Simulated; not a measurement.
Ga3+, 28 electrons, occupied as [Ar] 3d10 (the NIST ground configuration).

Method: Dirac Kohn-Sham, PBE, spin-unpolarised, spherical densities, finite nucleus; Fermi nuclear charge, rms radius 3.9973 fm; computed with a radial shooting solver on a logarithmic mesh with Libxc functionals.

Energy parts (hartree):
| part | energy |
|---|---|
| total | -1941.87331 |
| kinetic | 1980.45418 |
| electron-nucleus | -4651.01981 |
| Hartree | 803.48354 |
| exchange-correlation | -74.79122 |

Orbitals (lengths in bohr, moments of r in powers of bohr; <r^-3> diverges for s and p1/2; r(90%) holds 90 % of the orbital's charge):
orbital,occ.,eigenvalue (hartree),<r^-3>,<r^2>,<r^4>,r(90%)
1s1/2,2,-377.0882,-,0.003178,0.00002599,0.0868
2s1/2,2,-47.59970,-,0.05591,0.005431,0.337
2p1/2,2,-42.27944,-,0.04355,0.003842,0.308
2p3/2,4,-41.26285,860.8,0.04506,0.004086,0.313
3s1/2,2,-6.67791,-,0.4906,0.3900,0.976
3p1/2,2,-4.95758,-,0.5316,0.4937,1.03
3p3/2,4,-4.82446,113.6,0.5485,0.5257,1.05
3d3/2,4,-1.93895,12.14,0.7882,1.499,1.34
3d5/2,6,-1.92164,11.81,0.7989,1.540,1.35
4s1/2,0,-1.34395,-,4.331,28.45,2.86
4p1/2,0,-1.00730,-,5.806,51.95,3.33
4p3/2,0,-0.99580,9.922,5.929,54.07,3.37

The highest occupied level is 3d5/2 at -52.291 eV. The density falls to 0.001 e/bohr^3 at r = 2.58 bohr. For comparison, the ionisation energy in NIST's Atomic Spectra Database is 63.24 eV (measured). In exact Kohn-Sham theory the highest level is minus the ionisation energy, but local and semilocal functionals leave it too shallow, through self-interaction and a potential that decays too fast; potentials with the right tail come closer.

Run time: the run behind this took 0.08 s (wall time) on one thread of Arm Neoverse V2. The host was shared, so the time is rough.
